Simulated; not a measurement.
## Molecular dynamics of CH$_{4}$BF$_{3}$O

The input (input.yaml):

```yaml
crystal:
  periodic: [false, false, false]
  atoms:
    - { symbol: B, position_ang: [-0.0793, -1.3601, 0.0313] }
    - { symbol: F, position_ang: [0.9065, -1.1951, -1.3195] }
    - { symbol: F, position_ang: [-0.9956, -2.2523, -0.2062] }
    - { symbol: F, position_ang: [0.6585, -1.3806, 1.106] }
    - { symbol: H, position_ang: [0.2938, -0.1558, -1.2984] }
    - { symbol: O, position_ang: [-0.5618, 0.2479, -0.4461] }
    - { symbol: C, position_ang: [-0.1291, 1.3131, 0.3772] }
    - { symbol: H, position_ang: [-0.7635, 1.3592, 1.2628] }
    - { symbol: H, position_ang: [-0.2389, 2.2336, -0.1962] }
    - { symbol: H, position_ang: [0.9096, 1.1901, 0.6891] }
magnetization:
  spin_polarized: true
basis:
  gaussian: { orbitals: STO-3G }
hamiltonian:
  xc: b3lyp
  dispersion: d4
md:
  timestep: 0.5
  n_steps: 150
  ensemble: nve
  temperature: 1000.0
  initial_velocities: maxwell_boltzmann
  seed: 353570
```

Command:

```bash
$ dft run input.yaml --threads 1 --pin off --max-ram 2048MiB --backend cpu --events-out ev --progress --plain --runs-dir out
```

It starts from a rough guess of a transition structure, not a stationary point.

Output, in part (step lines, the closing report, with atoms numbered from 0):

```
md step     0: t =     0.00 fs  T =  1000.0 K  F+E_penalty+E_count = -11811.39125268 eV  E_kin = 1.034080 eV  conserved = -11810.35717269 eV  (23 SCF iters)
[... lines left out ...]
Total energy: -11811.17484620 eV, -434.0526696961 hartree
Atom 0 at     0.200591    -1.611808    -0.149968 Å, force     1.240500     0.334373    -1.981526 eV/Å
Atom 1 at     1.034958    -1.652511    -1.305493 Å, force    -2.096414     0.168904     2.582782 eV/Å
Atom 2 at    -1.072159    -2.040507    -0.186034 Å, force     0.503718    -0.134417    -0.288251 eV/Å
Atom 3 at     0.783052    -1.419230     1.044845 Å, force    -0.015896     0.128415    -0.364987 eV/Å
Atom 4 at    -0.291494     0.893623    -1.316596 Å, force     0.228612    -0.112315    -0.439004 eV/Å
Atom 5 at    -0.660660     0.427227    -0.485932 Å, force     0.550004     2.401335     2.248927 eV/Å
Atom 6 at    -0.404135     1.589744     0.565169 Å, force     1.725376    -1.266490    -2.663208 eV/Å
Atom 7 at    -1.188138     1.645624     1.246174 Å, force    -2.734709    -0.372792     1.723244 eV/Å
Atom 8 at    -0.278980     2.640057     0.199931 Å, force    -0.014361    -0.792008    -0.762013 eV/Å
Atom 9 at     0.478664     1.361879     1.172745 Å, force     0.613170    -0.355004    -0.055964 eV/Å
Dipole moment:     0.019222     0.567652    -0.027199 e Å
```

The steps, from the saved trajectory:

```csv
time (fs),T (K),potential energy less start (eV),conserved less start (meV/atom)
0.0,1000,0.000,0.00
2.5,576,0.451,1.25
5.0,969,0.038,0.60
7.5,727,0.294,1.19
10.0,1141,-0.145,0.01
12.5,375,0.663,1.62
15.0,733,0.281,0.51
17.5,511,0.518,1.23
20.0,1151,-0.154,0.19
22.5,577,0.454,1.64
25.0,915,0.091,0.32
27.5,489,0.541,1.23
30.0,1065,-0.062,0.55
32.5,863,0.155,1.31
35.0,1192,-0.197,0.10
37.5,677,0.345,1.09
40.0,861,0.152,0.77
42.5,733,0.286,1.07
45.0,971,0.032,0.18
47.5,712,0.308,0.92
50.0,903,0.109,0.82
52.5,893,0.120,0.96
55.0,930,0.075,0.32
57.5,579,0.444,0.86
60.0,716,0.302,0.88
62.5,871,0.142,0.92
65.0,1071,-0.071,0.28
67.5,741,0.277,0.83
70.0,696,0.323,0.82
72.5,585,0.440,1.09
75.0,794,0.217,0.40
```

All steps were run. The conserved energy stayed within 1.7 meV per atom of its start (net change 0.4 meV per atom), so the integration is sound. A run of 0.075 ps of so small a system gives no equilibrium averages. The orbitals stay closed-shell, which can raise the energy where a bond breaks towards radicals; this wasn't checked here. Limits of this set-up: minimal basis.

The step under study would form B1–O6, F2–H5 and break B1–F2, H5–O6. These pairs go: B1–O6 1.75 → 2.24 Å, F2–H5 1.21 → 2.87 Å, B1–F2 1.68 → 1.43 Å, H5–O6 1.27 → 1.02 Å. In the last frame they stand as before the step (other bonds may differ from the relaxed reactants and products). It ends as BF3 + CH4O. Pairs count as bonded within 1.25 times the sum of covalent radii (0.12 Å more for H–H).

Last frame:

```xyz
10
Properties=species:S:1:pos:R:3
B 0.201 -1.612 -0.150
F 1.035 -1.653 -1.306
F -1.072 -2.041 -0.186
F 0.783 -1.419 1.045
H -0.291 0.894 -1.317
O -0.661 0.427 -0.486
C -0.404 1.590 0.565
H -1.188 1.646 1.246
H -0.279 2.640 0.200
H 0.479 1.362 1.173
```

The run took 7.9 min on 1 thread of Arm Neoverse V1 (shared host), peak memory 0.13 GiB.
